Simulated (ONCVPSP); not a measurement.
**PW91 ONCV dataset for actinium, fully relativistic all-electron reference.**

```json
{
 "Element": "Ac (Z = 89)",
 "Generator": "ONCVPSP 4.0.1",
 "Type": "optimised norm-conserving Vanderbilt (ONCV)",
 "Functional": "PW91",
 "Relativity": "fully relativistic",
 "Frozen core": "[Xe] 4f14 5d10",
 "Valence charge": "11",
 "Reference configuration": "6s2 6p6 6d1 (charge +2)",
 "Partial waves": "6s: rc 2.45 bohr, ncon 4, nbas 7, qcut 6 1/bohr, 1 projector; 6p: rc 3.30 bohr, ncon 4, nbas 9, qcut 4.8 1/bohr, 2 projectors, debl 2.8 Ha; 6d: rc 3.10 bohr, ncon 4, nbas 9, qcut 3.6 1/bohr, 2 projectors, debl 3.8 Ha; f scattering state at 0.17 Ha: rc 2.85 bohr, ncon 4, nbas 8, qcut 3.8 1/bohr, 3 projectors, debl 3.5 Ha",
 "Local potential": "polynomial inside 2.35 bohr (lpopt 2, dvloc0 6 Ha)",
 "Core correction": "none"
}
```

Open shells are filled in proportion to 2j + 1.

In the p channel the program set the typed energies aside and used -1.129, 0.050 Ha (j = l + 1/2; the other j can differ). In the f channel the program set the typed energies aside and used -0.436, 3.064, 6.564 Ha (j = l + 1/2; the other j can differ).

Poles of the logarithmic derivatives, all-electron (AE) and pseudo (PS). s: poles at -1.7, 2.9 (AE) and -1.7, 4.2 (PS) Ha. p3/2: poles at -1.0, 1.3, 4.8 (AE) and -1.0, 1.3, 4.1 (PS) Ha. p1/2: poles at -1.3, 0.9, 4.3 (AE) and -1.3, 0.9, 4.0 (PS) Ha. d5/2: poles at 0.0, 2.9 (AE) and 0.0, 2.9 (PS) Ha. d3/2: poles at -0.0, 2.8 (AE) and -0.0, 2.8 (PS) Ha. f7/2: poles at -0.3, 1.9 (AE) and -0.1, 4.4 (PS) Ha. f5/2: poles at -0.3, 1.9 (AE) and -0.1, 4.4 (PS) Ha. Test radii: s 2.48, p3/2 3.35, p1/2 3.35, d5/2 3.15, d3/2 3.15, f7/2 2.90, f5/2 2.90 bohr.

* Cutoffs needed: 11 Ha and 13 Ha (the cutoffs (Ha) at which the residual kinetic energy of the hardest occupied pseudo-wave falls to 1 and 0.1 mHa per electron) The cutoffs count occupied waves only; projector 3 of the f channel, the hardest unoccupied one, needs 53 Ha at the loose tolerance.
* Ghost test: ghosts flagged at negative energy: f7/2 at -402.8 eV, f5/2 at -415.2 eV; GHOST(+) flagged for f7/2 at 177.9 eV, f5/2 at 179.3 eV; a true bound ghost makes a file unfit for plane-wave use
* Largest excitation error: -1431 meV (all-electron minus pseudo) for 6s2 6p5 6d1 7s2, out of 4 test configurations

Time and hardware: the ONCVPSP run behind this took 10 s (wall time) on one thread (processor not recorded).
